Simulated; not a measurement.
Fm1.5+, 98.5 electrons, occupied as [Rn] 5f11 7s1.5 (fractional occupations, a model configuration). Calculated with a radial shooting solver on a logarithmic mesh with Libxc functionals: scalar-relativistic Kohn-Sham, PBE, spin-unpolarised, spherical densities, finite nucleus; Fermi nuclear charge, rms radius 5.89 fm (estimated from 0.836 A^(1/3) + 0.57 fm).

Normalised radial functions P(r) = r R(r), r in bohr:

r              5s       6s       6p
0.002062   0.2855   0.1286   0.0096
0.002419   0.3025   0.1363   0.0123
0.002839   0.3172   0.1429   0.0157
0.003305   0.3277   0.1476   0.0197
0.003879   0.3339   0.1504   0.0250
0.004552   0.3330   0.1500   0.0316
0.005299   0.3239   0.1458   0.0393
0.006219   0.3032   0.1365   0.0491
0.007298   0.2689   0.1210   0.0609
0.008496   0.2218   0.0997   0.0740
0.00997    0.1553   0.0697   0.0900
0.0117     0.0711   0.0317   0.1078
0.01362   -0.0239  -0.0111   0.1258
0.01598   -0.1359  -0.0616   0.1449
0.01876   -0.2525  -0.1141   0.1622
0.02184   -0.3567  -0.1610   0.1745
0.02562   -0.4440  -0.2001   0.1798
0.03007   -0.4890  -0.2200   0.1730
0.03501   -0.4743  -0.2129   0.1513
0.04108   -0.3828  -0.1709   0.1094
0.04821   -0.2082  -0.0915   0.0470
0.05612    0.0228   0.0131  -0.0282
0.06586    0.2982   0.1373  -0.1148
0.07729    0.5446   0.2471  -0.1928
0.0907     0.6826   0.3063  -0.2401
0.1056     0.6466   0.2853  -0.2363
0.1239     0.3990   0.1676  -0.1672
0.1454    -0.0285  -0.0298  -0.0352
0.1693    -0.4936  -0.2383   0.1222
0.1987    -0.8728  -0.3966   0.2709
0.2331    -0.9635  -0.4099   0.3406
0.2714    -0.6956  -0.2528   0.2906
0.3185    -0.0892   0.0529   0.1114
0.3737     0.6598   0.3859  -0.1463
0.4351     1.2690   0.5872  -0.3751
0.5106     1.6056   0.5632  -0.4962
0.5992     1.5682   0.2749  -0.4264
0.6975     1.2687  -0.1611  -0.1850
0.8186     0.8460  -0.6347   0.1810
0.9606     0.4693  -0.9719   0.5507
1.118      0.2250  -1.0918   0.8131
1.312      0.0852  -1.0152   0.9416
1.54       0.0259  -0.8025   0.9156
1.793      0.0066  -0.5589   0.7833
2.104      0.0012  -0.3305   0.5877
2.469      0.0002  -0.1674   0.3898
2.897      0.0000  -0.0718   0.2276
3.373      0.0000  -0.0270   0.1200
3.958      0.0000  -0.0078   0.0524
4.645      0.0000  -0.0018   0.0191
5.408      0.0000  -0.0003   0.0060
6.346      0.0000  0.0000   0.0014
7.447      0.0000  0.0000   0.0002
8.669      0.0000  0.0000   0.0000
10.17      0.0000  0.0000   0.0000

5s: eigenvalue -453.74 eV, 4 radial nodes at r = 0.0131, 0.0554, 0.144, 0.325 bohr, <r> = 0.567 bohr, 90 % of the charge inside 0.798 bohr. 6s: eigenvalue -76.083 eV, 5 radial nodes at r = 0.0131, 0.0551, 0.142, 0.311, 0.662 bohr, <r> = 1.24 bohr, 90 % of the charge inside 1.76 bohr. 6p: eigenvalue -40.100 eV, 4 radial nodes at r = 0.0532, 0.151, 0.342, 0.759 bohr, <r> = 1.56 bohr, 90 % of the charge inside 2.26 bohr.

Timing: the run behind this took 0.2 s (wall time) on one thread (processor not recorded).
